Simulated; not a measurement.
Input:

Input:
```yaml
crystal:
  periodic: [false, false, false]
  atoms:
    - {symbol: Cs, position_ang: [-0.00000000, -0.00000000, -0.52534792]}
    - {symbol: F, position_ang: [0.00000000, 0.00000000, 3.21045949]}
basis:
  gaussian:
    orbitals: def2-TZVPD
hamiltonian:
  xc: {name: B2PLYP}
total_charge: 1
magnetization: {spin_polarized: true, initial_magnetization: 1}
correlation: {electrons: outside_noble_gas}
```

Problem. Predict the final energy.

Solution. -119.60950 Eh (B2PLYP/def2-TZVPD). The basis has 72 functions.
